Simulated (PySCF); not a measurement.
B(F)2(OH)(HOMe) (CH₅BF₂O₂), SMILES CO.OB(F)F (of its parts, which are bonded in the computed structure), neutral, multiplicity 1.

Geometry optimised at PBE-D3(BJ)/def2-SVP. The structure was generated by enumeration; whether it is a known compound was not checked. One conformer was computed; it need not be the lowest.

Level of theory: PBE/def2-TZVP (PySCF).

Computed frontier levels, gap, dipole moment and polarisability:
* **highest occupied level**: -7.51 eV
* **lowest empty level**: -0.56 eV
* **orbital gap**: 6.95 eV
* **dipole moment**: 3.67 D
* **quadrupole, principal values (traceless, Buckingham form, about the centre of nuclear charge)**: -5.54, -2.83, 8.37 D·Å
* **mean static polarisability**: 39.8 bohr³ (5.90 Å³)
* **polarisability, principal values**: 36.3, 38.9, 44.2 bohr³
